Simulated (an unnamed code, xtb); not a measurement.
One start, two levels: GaO4, start arrangement: planar ring, atoms in the order Ga-O-O-O-O.

```xyz
5

Ga    -0.0687     0.9571    -0.8785
O     -1.1961     0.5089     0.0526
O     -0.6706    -0.6426     0.9110
O      0.7817    -0.9060     0.5104
O      1.1537     0.0826    -0.5955
```
Charge 0, spin multiplicity 2.

With GFN2-xTB in xtb 6.7.1 the first stationary point (minimum) lies 299.1 kJ/mol below the start; the network of the start is kept, and the end is planar, 5 bonds (1 Ga with 2 neighbours, 4 O with 2 neighbours), SMILES O1O[O][Ga][O]1; point group C2v.

Question: What does PBE-D3(BJ)/def2-TZVP, unrestricted as run in the unnamed code give from the same start?

Answer: A ring with one O–O bond stretched: the first stationary point (minimum) lies 470.5 kJ/mol below the start; the planar ring shape is kept, but O3–O4 lengthens to somewhat beyond the bond cutoff, so by distance the network counts as a bent chain O–O–Ga–O–O whose two ends remain in close contact; point group C2v.
Distances (Å): Ga1–O2 2.111, Ga1–O5 2.111, O2–O3 1.282, O4–O5 1.282; angles (°): O2–Ga1–O5 71.0, Ga1–O2–O3 128.5, Ga1–O5–O4 128.5. The multiplicity was held at 2; other spin states were not compared, and one may lie lower.
GFN2-xTB: This xTB method has no spin polarisation; the multiplicity only sets the occupations.
PBE-D3(BJ): Another start of this set ends 35.88 kJ/mol lower at this level ([O][Ga]1[O]O[O]1; C2v).
PBE-D3(BJ): <S²> = 0.75. Bonds are judged by distance (1.2 times the sum of covalent radii, 1.32 for bridging hydrogen, 1.5 where pieces are held stiffly; atoms across a flat four-ring of two O, N, S or halogen bridges, and doubly bridged s-block atoms, are not joined).
